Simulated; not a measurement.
Reaction (redistribution): `F[SiH2][TeH]` + `COC([SiH3])=S` → `COC(=S)[TeH]` + `F[SiH2][SiH3]`

Gas-phase electronic energies from the program, PBE0-D4/def2-TZVP geometries. CCSD(T)/CBS is the MP2 limit (def2-TZVPP, def2-QZVPP) plus CCSD(T) − MP2 in def2-TZVPP, frozen cores. Functionals use def2-TZVPP. Elements past krypton have def2 core potentials. For Te outer-core shells are correlated without core-valence functions, which leaves a few kJ/mol of doubt a bond.

`F[SiH2][TeH]`:

```xyz
6

F     1.321    0.169   -1.288
Si    0.597    0.164    0.137
Te   -1.377   -1.327    0.192
H     1.553   -0.368    1.135
H     0.201    1.560    0.426
H    -2.295   -0.198   -0.602
```

`COC([SiH3])=S`:

Cartesian coordinates in Å:
```
C 1.630 -0.471 -0.071
O 0.758 -0.361 -1.191
C -0.497 0.018 -1.001
Si -1.320 0.455 0.665
S -1.518 0.156 -2.257
H 2.589 -0.789 -0.473
H 1.264 -1.217 0.637
H 1.745 0.492 0.432
H -0.418 0.330 1.846
H -2.458 -0.473 0.844
H -1.775 1.860 0.569
```

`COC(=S)[TeH]`:

Z-matrix (Å, degrees):
```
C
O 1 1.420
H 1 1.092 2 110.6
H 1 1.088 2 105.5 3 118.7
H 1 1.092 2 110.6 3 -122.5
C 2 1.317 1 122.0 3 61.3
Te 6 2.118 2 124.0 1 -0.1
S 6 1.623 2 121.9 1 179.9
H 7 1.669 6 101.9 2 -0.1
```

`F[SiH2][SiH3]`:

Z-matrix (Å, degrees):
```
Si
Si 1 2.343
F 1 1.607 2 109.8
H 1 1.486 2 111.3 3 -119.2
H 1 1.486 2 111.3 3 119.2
H 2 1.489 1 108.2 3 179.8
H 2 1.487 1 110.7 3 60.5
H 2 1.487 1 110.7 3 -60.8
```

```json
{"level": "r2SCAN-D4", "ΔE (kcal/mol)": "17.2"}
{"level": "PBE0-D4", "ΔE (kcal/mol)": "17.5"}
{"level": "PBE", "ΔE (kcal/mol)": "15.3"}
{"level": "CCSD/def2-TZVPP", "ΔE (kcal/mol)": "19.6"}
```

**Question.** What does CCSD(T)/CBS give? (Estimate.)

**Answer.** The calculation gave: +18.7 kcal/mol. The listed levels differ from it by -1.5, -1.2, -3.4, 0.9 kcal/mol.

Largest T1 diagnostic among the species: 0.017.

From PBE to PBE0 (25 % exact exchange), in def2-TZVPP and without D4, ΔE moves by +2.4 kcal/mol. In def2-TZVPP, CCSD(T) changes the Hartree–Fock value by −4.2 kcal/mol (the triples alone add −0.9 kcal/mol) and MP2 changes it by −3.7 kcal/mol.

CCSD(T)/CBS has its own doubt, a few kJ/mol and more with outer-core shells, so smaller differences from it don't rank the levels.

Wall times of runs on species here (6 to 11 atoms): PBE0-D4/def2-TZVPP single point (4 runs), 1.9 to 3.3 s each; r2SCAN-D4/def2-TZVPP single point (4 runs), 2.5 to 5.5 s each; MP2/def2-QZVPP single point (4 runs), 8.5 to 25 s each; PBE0-D4/def2-TZVP relaxation (4 runs), 8.5 to 30 s each; PBE0-D4/def2-TZVP vibrational analysis (3 runs), 40 s to 2.5 min each; CCSD(T)/def2-TZVPP single point (4 runs), 13 s to 3.5 min each. They ran on 2 to 4 threads of Arm Neoverse V1 or Arm Neoverse V2 (where recorded). Some hosts were shared, and the program was a development build.
